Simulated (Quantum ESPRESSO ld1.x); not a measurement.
Species: Bk II. Configuration: [Rn] 5f9 7s1. Calculated with ld1.x of Quantum ESPRESSO 7.5: scalar-relativistic Kohn-Sham, exchange-only LDA, spin-polarised, spherical densities, point nucleus; open shells are filled with parallel spins first.

Normalised radial functions P(r) = r R(r), r in bohr:

```
   r/bohr * 6s down, o 6p up, + 5f up (the largest magnitude, 1.01, reaches the edge; | marks zero, & curves that meet)
 0.001351                             &  *
 0.001846                             &  *
 0.002542                             &  *
 0.003501                             +o  *
 0.004821                             +o  *
  0.00664                             +o *
 0.009144                             + &
  0.01259                             +* o
  0.01734                           * +   o
  0.02369                         *   +   o
  0.03262                       *     +   o
  0.04493                         *   |+o
  0.06187                            o|*+
   0.0852                        o    |   +  *
   0.1173                       o     |     * +
   0.1616                          *  |o          +
   0.2225                  *          |       o    +
    0.304                         *   |     o  +
   0.4187                       o  +  |           *
   0.5765            +   o            |           *
    0.794    +              *        o|
    1.093  *  +                       |                 o
    1.506     *     +                 |                       o
    2.074                 *+          |                 o
    2.856                        + *  |       o
    3.901                           + * o
    5.372                            +&
    7.399                             &
    10.19                             &
```

6s down: eigenvalue -58.133 eV, 5 radial nodes at r = 0.0139, 0.0580, 0.149, 0.327, 0.701 bohr, <r> = 1.33 bohr, 90 % of the charge inside 1.90 bohr. 6p up: eigenvalue -30.107 eV, 4 radial nodes at r = 0.0554, 0.157, 0.359, 0.803 bohr, <r> = 1.68 bohr, 90 % of the charge inside 2.44 bohr. 5f up: eigenvalue -10.065 eV, 1 radial node at r = 0.393 bohr, <r> = 1.23 bohr, 90 % of the charge inside 2.01 bohr.

Timing: the calculation behind this took 1.2 s of wall time on one thread (processor not recorded).
